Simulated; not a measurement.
All-electron atom: the samarium ion Sm2+ in [Xe] 4f6.

All-electron calculation, scalar-relativistic Kohn-Sham, r2SCAN, spin-polarised, spherical densities, finite nucleus; open shells are filled with parallel spins first (spin-orbit coupling, left out, can overturn this in heavy ions); meta-GGA in the generalised Kohn-Sham scheme; Fermi nuclear charge, rms radius 5.0819 fm. Program: a radial shooting solver on a logarithmic mesh with Libxc functionals.

Energy parts (eV):
| part | energy |
|---|---|
| total | -283741.92 |
| kinetic | 303283.13 |
| electron-nucleus | -689967.58 |
| Hartree | 109359.73 |
| exchange-correlation | -6417.21 |

Orbitals (lengths in bohr, moments of r in powers of bohr; r(max) is where P^2 peaks):
1s up: occ. 1; eigenvalue (eV) -46757.45; r(max) 0.01449; <r> 0.02275; <r^2> 0.0007051; <1/r> 68.81
1s down: occ. 1; eigenvalue (eV) -46757.44; r(max) 0.01449; <r> 0.02275; <r^2> 0.0007051; <1/r> 68.81
2s up: occ. 1; eigenvalue (eV) -7671.497; r(max) 0.08211; <r> 0.09698; <r^2> 0.01111; <1/r> 15.95
2s down: occ. 1; eigenvalue (eV) -7671.523; r(max) 0.08211; <r> 0.09698; <r^2> 0.01111; <1/r> 15.95
2p up: occ. 3; eigenvalue (eV) -6841.312; r(max) 0.06636; <r> 0.08548; <r^2> 0.008921; <1/r> 14.95
2p down: occ. 3; eigenvalue (eV) -6841.322; r(max) 0.06636; <r> 0.08548; <r^2> 0.008920; <1/r> 14.95
3s up: occ. 1; eigenvalue (eV) -1698.893; r(max) 0.2334; <r> 0.2546; <r^2> 0.07408; <1/r> 5.843
3s down: occ. 1; eigenvalue (eV) -1696.550; r(max) 0.2333; <r> 0.2544; <r^2> 0.07395; <1/r> 5.848
3p up: occ. 3; eigenvalue (eV) -1437.953; r(max) 0.2289; <r> 0.2531; <r^2> 0.07427; <1/r> 5.500
3p down: occ. 3; eigenvalue (eV) -1435.605; r(max) 0.2287; <r> 0.2529; <r^2> 0.07411; <1/r> 5.506
3d up: occ. 5; eigenvalue (eV) -1084.535; r(max) 0.1880; <r> 0.2311; <r^2> 0.06284; <1/r> 5.211
3d down: occ. 5; eigenvalue (eV) -1082.701; r(max) 0.1879; <r> 0.2308; <r^2> 0.06264; <1/r> 5.217
4s up: occ. 1; eigenvalue (eV) -353.5621; r(max) 0.5398; <r> 0.5798; <r^2> 0.3792; <1/r> 2.439
4s down: occ. 1; eigenvalue (eV) -347.4895; r(max) 0.5394; <r> 0.5795; <r^2> 0.3788; <1/r> 2.440
4p up: occ. 3; eigenvalue (eV) -267.4432; r(max) 0.5633; <r> 0.6138; <r^2> 0.4283; <1/r> 2.246
4p down: occ. 3; eigenvalue (eV) -261.2896; r(max) 0.5627; <r> 0.6135; <r^2> 0.4279; <1/r> 2.247
4d up: occ. 5; eigenvalue (eV) -146.1717; r(max) 0.5882; <r> 0.6717; <r^2> 0.5234; <1/r> 1.970
4d down: occ. 5; eigenvalue (eV) -139.9048; r(max) 0.5874; <r> 0.6722; <r^2> 0.5248; <1/r> 1.969
4f up: occ. 6; eigenvalue (eV) -17.0111; r(max) 0.6139; <r> 0.9668; <r^2> 1.245; <1/r> 1.382
4f down: occ. 0; eigenvalue (eV) -11.4734; r(max) 0.6174; <r> 1.058; <r^2> 1.568; <1/r> 1.317
5s up: occ. 1; eigenvalue (eV) -58.9520; r(max) 1.258; <r> 1.402; <r^2> 2.209; <1/r> 0.9428
5s down: occ. 1; eigenvalue (eV) -55.6515; r(max) 1.277; <r> 1.438; <r^2> 2.325; <1/r> 0.9143
5p up: occ. 3; eigenvalue (eV) -38.0316; r(max) 1.424; <r> 1.627; <r^2> 2.997; <1/r> 0.8005
5p down: occ. 3; eigenvalue (eV) -35.6526; r(max) 1.453; <r> 1.675; <r^2> 3.175; <1/r> 0.7725

The highest occupied level is 4f up at -17.011 eV. For comparison, the ionisation energy in NIST's Atomic Spectra Database is 23.6 eV (semi-empirical). In exact Kohn-Sham theory the highest level is minus the ionisation energy, but local and semilocal functionals leave it too shallow, through self-interaction and a potential that decays too fast; potentials with the right tail come closer.

The run behind this took 0.23 s on one thread (processor not recorded).
